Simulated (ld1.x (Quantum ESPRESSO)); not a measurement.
# Building the PAW potential for No (PBE, scalar-relativistic).

No, PAW, made with ld1.x (Quantum ESPRESSO) 7.5 (PBE, scalar-relativistic). Core [Xe] 4f14 5d10 6s2, reference 5f14 6p6 6d1 7s1 7p0. Waves: 7s (bound): rcut 2.55, rcutus 3.55 bohr; 7s channel at 0.05 Ry: rcut 2.55, rcutus 3.55 bohr; 6p (bound): rcut 2.05, rcutus 2.50 bohr; 7p (bound, empty): rcut 2.05, rcutus 2.50 bohr; 6d (bound): rcut 3.30, rcutus 3.90 bohr; 6d channel at 2 Ry: rcut 3.30, rcutus 3.90 bohr; 5f (bound): rcut 0.85, rcutus 1.00 bohr; 5f channel at 1 Ry: rcut 0.85, rcutus 1.00 bohr. Local part: all-electron potential smoothed inside 2.95 bohr (lloc = -1). Core correction: a·sin(br)/r model core inside 0.85 bohr. Augmentation charge: BESSEL, radius 0.95 bohr.

(1) Estimate the cutoffs (Ry, on a coarse ladder) from which the occupation-weighted sum of valence levels, in a spherical-Bessel basis at the reference potential, stays within 10 and 1 mRy of its value at 400 Ry.

(2) Does the potential have ghost states?

(3) Is the overlap operator S = 1 + Σ q|β⟩⟨β| positive definite (Bessel basis up to 400 Ry)?

(4) Which valence shell sets the plane-wave cutoff?

## Answers

(1) 230 Ry and over 300 Ry.

(2) No extra level below or beside the all-electron valence levels (s, p, d, f tested). The logarithmic derivative shows an extra or strongly shifted pseudo pole above the reference energy (s near 1.17 Ry).

(3) Yes: its lowest eigenvalue is 0.10 (p channel).

(4) 5f: its level needs 200 Ry to come within 1 mRy, against 15 Ry for 6p.

Test run stopped at test 1 of 7 (negative rho).

Time and hardware: the calculation behind this needed 2.4 s of wall time on one thread (processor not recorded).
